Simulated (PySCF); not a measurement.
Species: CH₁₂SSi₄.
Cartesian coordinates in Å at the PBE0-D3(BJ)/def2-SVP level; atoms count from 1:
```
atom  x, y, z in Å
Si1    3.0377   -0.7149    0.0103
S2     1.6810    0.4070    1.2440
Si3   -0.1585   -0.5075    0.5676
C4    -1.5166    0.7793    0.5720
Si5   -3.0523    0.1355   -0.3200
Si6   -0.9364    2.4173   -0.1795
H7     2.8266   -2.1832    0.1889
H8     4.4106   -0.3444    0.4553
H9     2.8577   -0.3756   -1.4318
H10    0.0596   -1.0124   -0.8249
H11   -0.5086   -1.6629    1.4454
H12   -1.7999    0.9698    1.6236
H13   -3.3169   -1.2935    0.0388
H14   -2.8411    0.2161   -1.7979
H15   -4.2462    0.9546    0.0464
H16   -2.1309    3.2358   -0.5625
H17   -0.1150    3.1958    0.7910
H18   -0.1420    2.1440   -1.4150
```

Computed with core-valence-separated Tamm–Dancoff BHandHLYP/aug-pcX-1 (pcseg-1 on H, def2-SVPD on Si, def2-SVPD on S) in PySCF, non-relativistic, gas phase, PBE0-D3(BJ)/def2-SVP geometry. The energies are unshifted.

The lowest roots of each edge with f over 0.003 (five at most, numbered afresh; weaker and dark ones are left out), with transition dipoles (au) in the frame of the coordinates:

| root | edge | E (eV) | μx | μy | μz |
| --- | --- | --- | --- | --- | --- |
| 1 | C | 285.00 | -0.0094 | 0.0023 | 0.0210 |
| 2 | C | 285.53 | -0.0044 | -0.0115 | -0.0387 |
| 3 | C | 285.59 | 0.0132 | -0.0102 | -0.0401 |
| 4 | C | 285.94 | -0.0388 | 0.0448 | -0.0201 |
| 5 | C | 286.07 | -0.0545 | -0.0403 | -0.0001 |

Problem. What are the oscillator strengths?

Solution. f = (2/3) ΔE |μ|², with ΔE in hartree (27.2114 eV):

```json
{"root": "1", "ΔE (Eh)": "10.4734", "|μ|² (au)": "0.000535", "f": "0.004", "core hole on": "C4"}
{"root": "2", "ΔE (Eh)": "10.4931", "|μ|² (au)": "0.001649", "f": "0.012", "core hole on": "C4"}
{"root": "3", "ΔE (Eh)": "10.4954", "|μ|² (au)": "0.001886", "f": "0.013", "core hole on": "C4"}
{"root": "4", "ΔE (Eh)": "10.5081", "|μ|² (au)": "0.003916", "f": "0.027", "core hole on": "C4"}
{"root": "5", "ΔE (Eh)": "10.5129", "|μ|² (au)": "0.004594", "f": "0.032", "core hole on": "C4"}
```

Problem. Molecules are fixed in this frame and the field points along z. What effective strengths 3 f cos²θ do the roots have (θ between field and μ)?

Solution. root 1 (C4): 0.009, root 2 (C4): 0.031, root 3 (C4): 0.034, root 4 (C4): 0.008, root 5 (C4): 0.000. Averaged over all orientations cos²θ is 1/3, which gives f back.

The run took 16 s of wall time on one thread of an Arm Neoverse V1, shared host with 32 logical CPUs at a one-minute load of 17, and the process peaked at 0.91 GiB of memory.

One conformer stands for the species.
